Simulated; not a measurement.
Single points on the cluster SiC₄.

```yaml
crystal:
  periodic: [false, false, false]
  atoms:
    - {symbol: Si, position_ang: [-0.079464, -1.576737, 2.522798]}
    - {symbol: C, position_ang: [-0.032463, -0.646038, 1.033127]}
    - {symbol: C, position_ang: [0.002967, 0.058335, -0.093651]}
    - {symbol: C, position_ang: [0.037129, 0.737060, -1.179076]}
    - {symbol: C, position_ang: [0.071820, 1.427379, -2.283187]}
basis:
  gaussian: {orbitals: def2-TZVP, initial_orbitals: start.molden}
magnetization: {spin_polarized: true, initial_magnetization: 4}
hamiltonian: {xc: pbe0, dispersion: d4}
scf: {omitted_lower_state_checks: [starts]}
output: {orbitals: {seedname: orbitals}}
```

The file start.molden holds the orbitals of an earlier run on this structure, at another level or in another basis.

```sh
$ dft run in.yaml --threads 4 --pin off --events-out ev --progress --plain --max-ram 4787MiB
```

It prints (some lines left out):

```
Functional definition: PBE0
988 factors; their error is unknown
mean field evaluation 1: about -12004.7663 eV, gradient 8.4e1 eV
mean field evaluation 2: about -12007.5484 eV, gradient 2.5e0 eV
mean field evaluation 4: about -12007.7125 eV, gradient 3.0e-1 eV
mean field evaluation 8: about -12007.7774 eV, gradient 9.0e-4 eV
mean field -12007.77739846 eV, -441.2776802294 hartree, gradient 1.2e-5 eV, S^2 6.027149; 0 other end points of the search recorded, 0 dependent functions left out
reference -12007.77742833 eV, -441.2776813272 hartree; 21, 17 occupied and 140, 144 virtual orbitals, 988 factors
Total energy: -12007.88951378 eV, -441.2818003916 hartree
Checks for a lower state left out: starts
```

Hardware: 4 threads of Intel Xeon 6975P-C on a shared host. Wall time 2.3 s.

First input, but with `hamiltonian: {xc: lda}` (abridged; 2.2 s):

```
Functional definition: SPW92
mean field evaluation 16: about -11946.6781 eV, gradient 1.5e-3 eV
mean field -11946.67814117 eV, -439.0323239388 hartree, gradient 8.5e-6 eV, S^2 6.009149
Total energy: -11946.67817585 eV, -439.0323252130 hartree
Checks for a lower state left out: starts
```

As the first input, with `gaussian: {orbitals: STO-3G}`, `hamiltonian: {xc: hf}` (abridged; 1.6 s):

```
Functional definition: HF
mean field evaluation 16: about -11830.4856 eV, gradient 1.1e-2 eV
mean field evaluation 32: about -11831.0246 eV, gradient 2.9e-2 eV
mean field evaluation 64: about -11831.0234 eV, gradient 1.8e-1 eV
mean field evaluation 96: about -11831.0245 eV, gradient 3.9e-2 eV
mean field evaluation 128: about -11831.0245 eV, gradient 4.7e-2 eV
mean field evaluation 160: about -11831.0246 eV, gradient 2.6e-3 eV
mean field evaluation 192: about -11831.0246 eV, gradient 4.4e-3 eV
mean field -11831.02465150 eV, -434.7821365862 hartree, gradient 2.7e-6 eV, S^2 6.276517
Total energy: -11831.02465150 eV, -434.7821365862 hartree
Checks for a lower state left out: starts
```

As the first input, with `hamiltonian: {xc: {name: BLYP}, dispersion: d4}` (abridged; 5 s):

```
Functional definition: BLYP
mean field evaluation 16: about -12015.8150 eV, gradient 3.8e-5 eV
mean field -12015.81502597 eV, -441.5730575924 hartree, gradient 1.3e-6 eV, S^2 6.012409
Total energy: -12016.10628352 eV, -441.5837611099 hartree
Checks for a lower state left out: starts
```

As the first input, with `gaussian: {orbitals: def2-TZVPP, initial_orbitals: start.molden}`, `correlation: {method: ccsd_t}`, `scf: {omitted_lower_state_checks: [starts, cluster_reference]}` and without the key `hamiltonian` (abridged; 48 s):

```
Functional definition: HF
mean field evaluation 16: about -11976.2268 eV, gradient 6.5e-2 eV
mean field evaluation 32: about -11976.2270 eV, gradient 1.3e-3 eV
mean field evaluation 64: about -11976.2270 eV, gradient 1.7e-5 eV
mean field evaluation 96: about -11976.2270 eV, gradient 2.2e-7 eV
mean field -11976.22696417 eV, -440.1182231551 hartree, gradient 3.2e-8 eV, S^2 6.182633
9 core orbitals not correlated: weight in the atoms' cores, before any rotation towards them, 1.000 or more for the frozen orbitals, at most 0.000 for the correlated occupied ones
second order -15.52876219 eV of doubles, -0.00000000 eV of singles
cycle   1  -15.82814282 eV  change   -3.0e-1 eV  update   1.6e-1
cycle   2  -16.51130647 eV  change   -6.8e-1 eV  update   6.4e-2
cycle   3  -16.79004969 eV  change   -2.8e-1 eV  update   5.5e-2
cycle   4  -16.82318558 eV  change   -3.3e-2 eV  update   2.9e-2
cycle   5  -16.84741674 eV  change   -2.4e-2 eV  update   2.0e-2
cycle   6  -16.86898660 eV  change   -2.2e-2 eV  update   1.1e-2
cycle   7  -16.87483216 eV  change   -5.8e-3 eV  update   6.1e-3
cycle   8  -16.87795247 eV  change   -3.1e-3 eV  update   2.7e-3
cycle   9  -16.87883937 eV  change   -8.9e-4 eV  update   1.2e-3
cycle  10  -16.87818130 eV  change    6.6e-4 eV  update   5.8e-4
cycle  11  -16.87825298 eV  change   -7.2e-5 eV  update   3.2e-4
cycle  12  -16.87849557 eV  change   -2.4e-4 eV  update   2.0e-4
cycle  13  -16.87839474 eV  change    1.0e-4 eV  update   1.2e-4
cycle  14  -16.87850286 eV  change   -1.1e-4 eV  update   5.7e-5
cycle  15  -16.87847239 eV  change    3.0e-5 eV  update   2.9e-5
cycle  16  -16.87847419 eV  change   -1.8e-6 eV  update   1.4e-5
perturbative correction -1.18925615 eV, -0.0437043575 hartree
Total energy: -11994.29469451 eV, -440.7821999984 hartree
Checks for a lower state left out: starts, cluster_reference
```

The first input with `correlation: {method: mp2}` and without the key `hamiltonian` (abridged; 23 s):

```
Functional definition: HF
mean field evaluation 16: about -11976.2242 eV, gradient 3.4e-2 eV
mean field evaluation 32: about -11976.2242 eV, gradient 7.6e-5 eV
mean field evaluation 64: about -11976.2242 eV, gradient 5.9e-4 eV
mean field evaluation 96: about -11976.2242 eV, gradient 2.4e-6 eV
mean field -11976.22422619 eV, -440.1181225363 hartree, gradient 3.4e-8 eV, S^2 6.182430
9 core orbitals not correlated: weight in the atoms' cores, before any rotation towards them, 1.000 or more for the frozen orbitals, at most 0.000 for the correlated occupied ones
second order -15.49621009 eV of doubles, -0.00000000 eV of singles
Total energy: -11991.72043629 eV, -440.6875977535 hartree
Checks for a lower state left out: starts
```

As the first input, with `hamiltonian: {xc: r2scan, dispersion: d4}` (abridged; 22 s):

```
Functional definition: r2SCAN
mean field evaluation 16: about -12013.4882 eV, gradient 1.3e-1 eV
mean field evaluation 32: about -12013.4882 eV, gradient 1.2e-3 eV
mean field -12013.48822652 eV, -441.4875492898 hartree, gradient 1.1e-6 eV, S^2 6.106258; 1 other end points of the search recorded, 0 dependent functions left out
Total energy: -12013.52017400 eV, -441.4887233380 hartree
Checks for a lower state left out: starts
```

Geometry: r2SCAN-D4/def2-SVP.

Correlated methods freeze 9 core orbitals. At LDA (SPW92)/def2-TZVP the gap within one spin of the charge 0 quintet nearly closes, so an electron or hole may be smeared out by delocalisation error. At HF/STO-3G, CCSD(T)/def2-TZVPP, MP2/def2-TZVP the charge 0 quintet is spin-contaminated (final ⟨S²⟩ up to 6.28, 6.00 for a pure state). At CCSD(T)/def2-TZVPP T1 of the charge 0 quintet is large (up to 0.058), so the single-reference result is doubtful. At PBE0-D4/def2-TZVP a singlet of charge 0 lies 3.79 eV below the quintet, each at its own geometry. The structure comes from a short search, and lower isomers may exist.
